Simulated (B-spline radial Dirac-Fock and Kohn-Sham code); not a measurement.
Widths and yields of inner-shell holes in P⁺

System: P⁺, 1s2 2s2 2p6 3s2 3p2, inside a Watson sphere of charge -1 and radius 1.8 Å (a model of the Madelung potential; inside it an electron's potential energy is raised by 8.0 eV).

The run's input, task.json:

```json
{"items": [{
  "Z": 15,
  "q": 1,
  "cfg": [[1, 0, 2], [2, 0, 2], [2, 1, 6], [3, 0, 2], [3, 1, 2]],
  "A": 31,
  "rrms": 3.1889,
  "watson": [-1, 1.8],
  "do": ["binding", "quiet", "decay"],
  "holes": ["K", "L1", "L2", "L3", "M1"]
}]}
```

Launch: `python xray_run.py task.json out`

The computed values come from a radial finite-basis atomic code: a relativistic independent-particle model: LDA orbitals of the hole state, radiative multipoles to third order, Auger rates from the Coulomb interaction with a continuum orbital, Dirac-Fock energies.

Partial widths are in eV. Coster-Kronig decay leaves a hole in the same principal shell; its rates are the weakest part of the model, often 1.5 to 2.5 times too large and more for N holes. Holes without an open Auger channel, or with an unreliable SCF state, are not listed.

```
hole  radiative   Auger  Coster-Kronig   total  fluorescence yield  lifetime (fs)
   K     0.0314   0.459              0   0.490              0.0640           1.34
  L1   6.42e-05  0.0559           1.67    1.73            3.71e-05          0.381
  L2   8.68e-06  0.0245              0  0.0245            0.000354           26.9
  L3   8.80e-06  0.0246              0  0.0246            0.000358           26.8
```
